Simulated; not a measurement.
Results of a calculation; reference values are marked as such.
N, 7 electrons, occupied as [He] 2s2 2p2 3s1 (not the ground configuration).

Code: a radial shooting solver on a logarithmic mesh with Libxc functionals. Model: non-relativistic Kohn-Sham, PBE, spin-polarised, spherical densities, point nucleus; open shells are filled with parallel spins first.

Energy parts (hartree):
total: -54.14530
kinetic: 54.00587
electron-nucleus: -125.55531
Hartree: 23.77753
exchange-correlation: -6.37340

Orbitals (lengths in bohr, moments of r in powers of bohr; <r^-3> diverges for s and p1/2; r(90%) holds 90 % of the orbital's charge):
orbital  occ.  eigenvalue (hartree)    <r^2>     <r>  r(90%)  <r^-3>
1s up       1             -14.52429  0.07168  0.2302   0.413       -
1s down     1             -14.47611  0.07124  0.2295   0.411       -
2s up       1              -1.01965    1.836   1.238    1.96       -
2s down     1              -0.87944    1.951   1.273    2.02       -
2p up       2              -0.58835    2.039   1.267    2.14   3.904
2p down     0              -0.45273    2.308   1.339    2.29   3.636
3s up       1              -0.09079    29.74   5.081    7.66       -
3p up       0              -0.04104    49.85   6.535    10.1  0.1610

The highest occupied level is 3s up at -2.471 eV. The configuration is held as typed, so some empty levels lie below it. The electron density at the nucleus is 208.7 e/bohr^3. The density falls to 0.001 e/bohr^3 at r = 4.39 bohr. Spin moment in Bohr magnetons: 3. The spin density at the nucleus is 0.3227 e/bohr^3 (1s -0.3557, 2s 0.3334, 3s 0.3450), a Fermi contact field of 16.9 T. Virial ratio -V/T = 2.00258. Summed over all electrons, <r^2> = 37.75 bohr^2, which gives a Langevin (diamagnetic) susceptibility term of -29.9 x 10^-6 cm^3/mol.

The calculation behind this took 0.15 s (wall time) on one thread (processor not recorded).
